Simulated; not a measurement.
Reactions of CH₆O₃Si₂, SMILES `O[Si]1(O[SiH3])CO1`.

Gas-phase electronic energies from the program, PBE0-D4/def2-TZVP geometries. CCSD(T)/CBS adds triple-zeta CCSD(T) − MP2 to the extrapolated MP2 energy (def2 sets, frozen cores). This one scheme is used for every species. DFT in def2-TZVPP. def2 core potentials past Kr. For In, Sn outer-core shells are correlated without core-valence functions, which leaves a few kJ/mol of doubt a bond. Each species was taken in one conformer, which may not be the lowest.

```
                                                                                    reaction  PBE-D4 (kJ/mol)  B2PLYP (kJ/mol)  HF/CBS(def2) (kJ/mol)  ωB97M-V (kJ/mol)  CCSD(T)/CBS(def2) (kJ/mol)
            `O[Si]1(O[SiH3])CO1` + `[OH][InH][Cl]` → `[SiH3]O[Si]1(Cl)CO1` + `[OH][InH][OH]`               94              105                    132               106                         102
                                       `O[Si]1(O[SiH3])CO1` + H₂O → `O[Si]1(O)CO1` + silanol               14               15                     21                16                          21
                                       `O[Si]1(O[SiH3])CO1` + H₂S → `O[Si]1(S)CO1` + silanol               45               63                     86                62                          63
                                            `O[Si]1(O[SiH3])CO1` → `O[Si]1(O)CO1` + `[SiH2]`              327              336                    343               332                         339
                                   `O[Si]1(O[SiH3])CO1` + `BF` → `O[Si]1(F)CO1` + `BO[SiH3]`              -13              -12                     -6               -11                         -11
                             `O[Si]1(O[SiH3])CO1` + `[SnH4]` → `O[Si]1([SnH3])CO1` + silanol               83              111                    144               112                         106
                                  `O[Si]1(O[SiH3])CO1` + CH₃SH → `[SiH3]CS` + `O[Si]1(O)CO1`               92              112                    135               106                         107
`O[Si]1(O[SiH3])CO1` + `[SiH3][NH][AlH][Cl]` → `[SiH3][N]([SiH3])[AlH][Cl]` + `O[Si]1(O)CO1`               39               54                     70                46                          46
```

Largest T1 diagnostic: 0.017, for `[OH][InH][OH]`.

Wall-clock times of runs on species here (3 to 12 atoms): PBE-D4/def2-TZVPP single point (19 runs), 0.2 to 9.5 s each on 2 to 4 threads, plus one NVIDIA H100 GPU for 2 of the runs; B97M-V/def2-TZVPP single point (16 runs), 0.55 to 16 s each on 2 to 4 threads, plus one NVIDIA H100 GPU for one of the runs; CCSD(T)/def2-TZVPP single point (19 runs), 0.3 s to 5 min each on 2 to 4 threads, plus one NVIDIA H100 GPU for 2 of the runs; PBE0-D4/def2-TZVP vibrational analysis (16 runs), 0.8 s to 3.2 min each on 2 to 4 threads, plus one NVIDIA H100 GPU for one of the runs. They ran on various AMD EPYC, Arm Neoverse and Intel Xeon processors (where recorded). Some hosts and some GPUs were shared with other jobs. The program was a development build.
